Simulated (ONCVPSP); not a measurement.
## Cutoff test, Rh (Z = 45), ONCV

| Property | Result |
| --- | --- |
| Element | Rh (Z = 45) |
| Generator | ONCVPSP 4.0.1 |
| Type | optimised norm-conserving Vanderbilt (ONCV) |
| Functional | revPBE |
| Relativity | scalar-relativistic |
| Frozen core | [Ar] 3d10 |
| Valence charge | 17 |
| Reference configuration | 4s2 4p6 4d8 5s0.5 (charge +0.5) |
| Partial waves | 4s+5s: rc 1.65 bohr, ncon 4, nbas 8, qcut 6.7 1/bohr, 2 projectors; 4p: rc 1.75 bohr, ncon 4, nbas 7, qcut 7.9 1/bohr, 2 projectors, debl 3.1 Ha; 4d: rc 1.80 bohr, ncon 4, nbas 9, qcut 7.6 1/bohr, 1 projector; f scattering state at 0.04 Ha: rc 1.45 bohr, ncon 4, nbas 9, qcut 8.2 1/bohr, 1 projector |
| Local potential | polynomial inside 1.35 bohr (lpopt 5, dvloc0 6 Ha) |
| Core correction | none |

For each optimised wave give the share of its norm inside rc, the residual kinetic energy above qcut (Ha) and the cutoffs (Ha) for errors of 10, 1, 0.1 and 0.01 mHa per electron.

```
         wave  norm inside rc  residual KE  10 mHa  1 mHa  0.1 mHa  0.01 mHa
           4s           0.961      3.3e-05    11.7   17.0     20.5      48.0
           5s           0.061      3.5e-05     5.4   15.8     20.4      35.1
           4p           0.939      6.2e-08    13.0   16.8     19.9      22.6
p projector 2           0.088      1.8e-06    10.9   14.3     17.2      25.9
           4d           0.705      1.0e-05    17.9   22.2     25.7      30.3
f projector 1           0.000      3.5e-08     0.2    0.5      2.4      12.5
```

The occupied waves need 22 Ha and 26 Ha for 1 and 0.1 mHa. Rows with under 1 % of the norm inside rc give no meaningful cutoff.

Time and hardware: the ONCVPSP run behind this took 6.3 s of wall time on one thread (processor not recorded).
